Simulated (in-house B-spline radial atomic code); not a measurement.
Inner levels of flerovium as electrons are removed. A shift is the extra binding of the orbital against the neutral atom ([Rn] 5f14 6d10 7s2 7p1/2(2)). The density at the nucleus is averaged over the nuclear charge. Computed with a radial B-spline atomic code at the basis-set limit: Dirac-Hartree-Fock, jj configuration that fills j = l - 1/2 first, finite nuclei.

For ions that NIST doesn't list, the configuration is carried over from the isoelectronic series.

A number in brackets counts the electrons of a j subshell.

| ion | configuration | shift of 4d3/2 (eV) | shift of 3s1/2 (eV) | shift of 4s1/2 (eV) | radius of 4d3/2 (bohr) | radius of 3s1/2 (bohr) | radius of 4s1/2 (bohr) | Σ<r²> (bohr²) | change of density at nucleus (bohr⁻³) |
| --- | --- | --- | --- | --- | --- | --- | --- | --- | --- |
| Fl34+ | [Xe] 4f14 5d10 5f5/2(1) 6s1 | 1005.54 | 1039.57 | 1012.82 | 0.24989 | 0.10328 | 0.2211 | 8.5167 | -185.4 |
| Fl35+ | [Xe] 4f14 5d10 5f5/2(1) | 1044.73 | 1080.15 | 1051.85 | 0.24979 | 0.10328 | 0.22109 | 7.8712 | -24894 |
| Fl36+ | [Xe] 4f14 5d10 | 1094.53 | 1133.45 | 1102.55 | 0.24955 | 0.10327 | 0.22101 | 7.4743 | -23368.3 |
| Fl37+ | [Xe] 4f14 5d3/2(4) 5d5/2(5) | 1146.29 | 1188.92 | 1154.73 | 0.24933 | 0.10326 | 0.22093 | 7.1103 | -21175.7 |
| Fl38+ | [Xe] 4f14 5d3/2(4) 5d5/2(4) | 1198.59 | 1245.04 | 1207.45 | 0.2491 | 0.10325 | 0.22084 | 6.7541 | -18931.1 |
| Fl39+ | [Xe] 4f14 5d3/2(4) 5d5/2(3) | 1251.41 | 1301.82 | 1260.71 | 0.24886 | 0.10324 | 0.22076 | 6.4055 | -16632.2 |
| Fl40+ | [Xe] 4f14 5d3/2(4) 5d5/2(2) | 1304.75 | 1359.26 | 1314.52 | 0.24862 | 0.10323 | 0.22067 | 6.0642 | -14281.2 |
| Fl41+ | [Xe] 4f14 5d3/2(4) 5d5/2(1) | 1358.62 | 1417.34 | 1368.85 | 0.24837 | 0.10322 | 0.22058 | 5.73 | -11876.2 |
| Fl42+ | [Xe] 4f14 5d3/2(4) | 1413 | 1476.08 | 1423.73 | 0.24812 | 0.10321 | 0.22048 | 5.4027 | -9419.3 |
| Fl43+ | [Xe] 4f14 5d3/2(3) | 1467.91 | 1537.05 | 1480.5 | 0.24822 | 0.1032 | 0.22038 | 5.098 | -6611.2 |
| Fl44+ | [Xe] 4f14 5d3/2(2) | 1523.33 | 1598.69 | 1537.82 | 0.24798 | 0.10318 | 0.22027 | 4.7994 | -3747.5 |
| Fl45+ | [Xe] 4f14 5d3/2(1) | 1579.24 | 1660.97 | 1595.66 | 0.24773 | 0.10317 | 0.22016 | 4.5067 | -828.1 |
| Fl46+ | [Xe] 4f14 | 1635.64 | 1723.92 | 1654.04 | 0.24748 | 0.10315 | 0.22005 | 4.2198 | 2148.5 |
| Fl47+ | [Kr] 4d10 4f14 5s2 5p1/2(2) 5p3/2(3) | 1694.06 | 1787.16 | 1712.66 | 0.24719 | 0.10314 | 0.21997 | 3.9465 | 5805.3 |
| Fl48+ | [Kr] 4d10 4f14 5s2 5p1/2(2) 5p3/2(2) | 1752.9 | 1850.95 | 1771.72 | 0.2469 | 0.10313 | 0.21988 | 3.6777 | 9517.1 |
| Fl49+ | [Kr] 4d10 4f14 5s2 5p1/2(2) 5p3/2(1) | 1812.17 | 1915.28 | 1831.2 | 0.2466 | 0.10312 | 0.21979 | 3.4132 | 13288.4 |
| Fl50+ | [Kr] 4d10 4f14 5s2 5p1/2(2) | 1871.86 | 1980.14 | 1891.12 | 0.24629 | 0.10311 | 0.2197 | 3.153 | 17116.9 |
| Fl51+ | [Kr] 4d10 4f14 5s2 5p1/2(1) | 1937.27 | 2053.32 | 1958.27 | 0.24577 | 0.10309 | 0.21953 | 2.951 | 2987.3 |
| Fl52+ | [Kr] 4d10 4f14 5s2 | 2003.14 | 2127.1 | 2025.89 | 0.24525 | 0.10307 | 0.21935 | 2.7523 | -11481.3 |
| Fl53+ | [Kr] 4d10 4f14 5s1 | 2070.01 | 2199.92 | 2092.19 | 0.24481 | 0.10307 | 0.21942 | 2.558 | -83276.9 |
| Fl54+ | [Kr] 4d10 4f14 | 2137.3 | 2273.26 | 2158.91 | 0.24437 | 0.10306 | 0.2193 | 2.3665 | -156500 |
| Fl55+ | [Kr] 4d10 4f5/2(6) 4f7/2(7) | 2229.25 | 2383.7 | 2254.2 | 0.24321 | 0.10304 | 0.21877 | 2.2804 | -153097 |
| Fl56+ | [Kr] 4d10 4f5/2(6) 4f7/2(6) | 2322.07 | 2495.49 | 2350.36 | 0.24206 | 0.10301 | 0.21823 | 2.1964 | -149604 |
| Fl57+ | [Kr] 4d10 4f5/2(6) 4f7/2(5) | 2415.73 | 2608.61 | 2447.36 | 0.24091 | 0.10299 | 0.21768 | 2.1146 | -146019 |

Cost: 25 timed runs behind this needed 0.59 to 2.5 s of wall time each (median 0.91 s), on one thread (processor not recorded).
